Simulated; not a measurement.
Radius at which the density falls to 0.001 e/bohr^3 (bohr) across the periodic table, neutral atoms in their NIST ground configurations, period by period with the f blocks last; some elements are not shown. Calculated with a radial shooting solver on a logarithmic mesh with Libxc functionals: Dirac Kohn-Sham, PBE, spin-unpolarised, spherical densities, finite nucleus; open shells are shared between the two j in proportion to 2j + 1; Fermi nuclear charge, rms radius of each element as measured or else 0.836 A^(1/3) + 0.57 fm.

He 2.56
Li 4.16  Be 4.12  B 3.90  C 3.68  N 3.47  O 3.29  F 3.13  Ne 2.98
Mg 4.52  Al 4.55  Si 4.44  P 4.27  S 4.08  Cl 3.91  Ar 3.75
K 4.39  Ca 5.08  Sc 4.97  Ti 4.84  V 4.73  Cr 4.49  Mn 4.54  Fe 4.46  Co 4.38  Ni 4.31  Cu 4.10  Zn 4.19  Ga 4.41  Ge 4.46  As 4.39  Se 4.28  Br 4.16  Kr 4.04
Rb 4.51  Sr 5.26  Zr 5.08  Nb 4.83  Mo 4.71  Tc 4.75  Ru 4.50  Rh 4.42  Pd 4.08  Ag 4.26  Cd 4.38  In 4.63  Sn 4.73  Sb 4.70  Te 4.62  I 4.52  Xe 4.41
Cs 4.72  Ba 5.52  Lu 5.06  Hf 4.99  Ta 4.89  W 4.79  Re 4.70  Os 4.61  Ir 4.53  Pt 4.36  Au 4.28  Hg 4.31  Tl 4.58  Pb 4.75  Bi 4.78  Po 4.74  At 4.67  Rn 4.58
Fr 4.91  Ra 5.52  Lr 5.25  Rf 4.99  Db 4.91  Sg 4.82  Bh 4.73  Hs 4.64
La 5.48  Ce 5.44  Pr 5.40  Nd 5.36  Pm 5.32  Sm 5.29  Eu 5.25  Gd 5.24  Tb 5.19  Dy 5.16  Ho 5.13  Er 5.10  Tm 5.08  Yb 5.05
Ac 5.55  Th 5.47  Pa 5.43  U 5.38  Np 5.33  Pu 5.24  Am 5.20  Cm 5.22  Bk 5.12  Cf 5.08  Es 5.05  Fm 5.02  Md 4.99  No 4.96

Timing: 105 timed runs behind this took 0.03 to 3.2 s of wall time each (median 0.14 s), on one thread (processor not recorded).
